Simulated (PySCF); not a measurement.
# One change at a time: excitation energies

Computed, not measured: TDDFT CAM-B3LYP/def2-SVPD, vertical, gas phase, core orbitals frozen in the response in PySCF. Geometries: GFN2-xTB; one conformer of each isolated species. Triplets are in the Tamm–Dancoff approximation. 'Strongest' means the level of largest summed f among the lowest 8 singlets; it needn't be the same kind of state in each.

Parent: `C=C(C)[P@@](C)(=O)O`, with lowest singlet excitation energy 6.48 eV, HOMO energy -9.34 eV, energy of the strongest computed level 7.11 eV, mean static polarisability 77.1 au. Its spectrum: 191 nm (f 0.002); 174 nm (f 0.217); 166 nm (f 0.170); 163 nm (f 0.004); 162 nm (f 0.054).

Q: How do these changes move the values? isopropenyl replaced by nPr (`CCC[P@@](C)(=O)O`); isopropenyl replaced by allyl (`C=CC[P@@](C)(=O)O`); isopropenyl replaced by CF=CF2 (`C[P@@](=O)(O)C(F)=C(F)F`).

A: 

| change | SMILES | Δ S1 (eV) | Δ HOMO (eV) | Δ strongest (eV) | Δ α (au) |
| --- | --- | --- | --- | --- | --- |
| isopropenyl replaced by nPr | CCC[P@@](C)(=O)O | +1.02 | +0.13 | +0.75 | +0.2 |
| isopropenyl replaced by allyl | C=CC[P@@](C)(=O)O | +0.39 | +0.46 | -0.24 | +0.4 |
| isopropenyl replaced by CF=CF2 | C[P@@](=O)(O)C(F)=C(F)F | -0.03 | -0.04 | -0.20 | -9.9 |

S1 falls most with isopropenyl replaced by CF=CF2 (-0.03 eV), and it rises most with isopropenyl replaced by nPr (+1.02 eV). S1 is simply the lowest singlet of each species and needn't be the same kind of state throughout.

Lowest levels of each derivative:
- `CCC[P@@](C)(=O)O`: 7.49 eV (f 0.059); 7.75 eV (f 0.005); 7.86 eV (f 0.064)
- `C=CC[P@@](C)(=O)O`: 6.87 eV (f 0.229); 7.23 eV (f 0.004); 7.63 eV (f 0.058)
- `C[P@@](=O)(O)C(F)=C(F)F`: 6.45 eV (f 0.004); 6.91 eV (f 0.149); 7.23 eV (f 0.114)

Timing: 4 timed runs behind this (TDDFT CAM-B3LYP/def2-SVPD; inputs of 13 to 18 atoms) needed 94 s to 2.3 min of wall time each, on one thread of Arm Neoverse V1 (where recorded). Some hosts were shared with other jobs, which can slow a run.
